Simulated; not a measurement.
Reactions of `CO[CH2][AlH][GaH2]`.

Isolated molecules relaxed with PBE0-D4/def2-TZVP; ΔE leaves out vibrations. CBS: MP2 limit from def2 TZ/QZ plus the TZ coupled-cluster correction, frozen cores. This one scheme is used for every species, atoms too. DFT in def2-TZVPP. Open shells (•) are unrestricted, without spin–orbit coupling. Spin–orbit coupling would lower the free atoms: a little for Al, C, O; clearly for Ga. def2 core potentials past Kr. Bonds to Ga, Sb, Se, Zn are less sure, by a few kJ/mol each and by 10 to 20 or more in all where they break to atoms, as the def2 sets lack core-valence functions. Scalar relativity is left out up to krypton. One conformer a species, not always the lowest. Close contacts that the SMILES don't draw, and that count in the energies: Ga···O 2.22 Å in `CO[CH2][AlH][GaH2]`; O···Ga 2.33 Å in `C[B]([GaH2])CO`.

| reaction | PBE-D4 (eV) |
| --- | --- |
| `CO[CH2][AlH][GaH2]` + CH₃NH₂ → `C[NH][GaH2]` + `CO[CH2][AlH2]` | -0.01 |
| `CO[CH2][AlH][GaH2]` + BH₃ → `CO[CH2][AlH2]` + `[BH2][GaH2]` | 0.55 |
| `CO[CH2][AlH][GaH2]` + `O[SiH](S)Cl` → `S[SiH](Cl)[O][GaH2]` + `CO[CH2][AlH2]` | -0.33 |
| `CO[CH2][AlH][GaH2]` + `[F][SbH][SeH]` → `[GaH2][SbH][SeH]` + `CO[CH2][AlH][F]` | -1.62 |
| `CO[CH2][AlH][GaH2]` + `C[S][ZnH]` → `[ZnH][S][GaH2]` + `CO[CH2][AlH][CH3]` | -1.30 |
| `CO[CH2][AlH][GaH2]` → Al• + 2 C• + Ga• + 8 H• + O• | 43.38 |
| `CO[CH2][AlH][GaH2]` + SiH₄ → `CO[CH2][AlH][SiH3]` + `[GaH3]` | 0.41 |
| `CO[CH2][AlH][GaH2]` + `CB(O)CO` → `C[B]([GaH2])CO` + `CO[CH2][AlH][OH]` | 0.46 |
| `CO[CH2][AlH][GaH2]` + BH₃ → `[BH2][AlH][CH2]OC` + `[GaH3]` | 0.55 |
| `CO[CH2][AlH][GaH2]` + NH₃ → `[NH2][GaH2]` + `CO[CH2][AlH2]` | 0.04 |

**Question.** Give the CCSD(T)/CBS values in the same order. (Estimate.)

**Answer.** The program gave: -0.11, 0.59, -0.47, -1.77, -1.40, 43.04, 0.53, 0.40, 0.88, -0.07 eV.

Largest T1 diagnostic: 0.018, for Al•.

Wall-clock times of runs on species here (4 to 14 atoms): PBE-D4/def2-TZVPP single point (23 runs), 0.4 to 3.6 s each on 2 to 4 threads, plus one NVIDIA H100 GPU for 2 of the runs; PBE0-D4/def2-TZVP vibrational analysis (20 runs), 3.5 s to 3.9 min each on 2 to 4 threads, plus one NVIDIA H100 GPU for 2 of the runs. They ran on various AMD EPYC, Arm Neoverse and Intel Xeon processors (where recorded). Some hosts and some GPUs were shared, and the program was a development build.
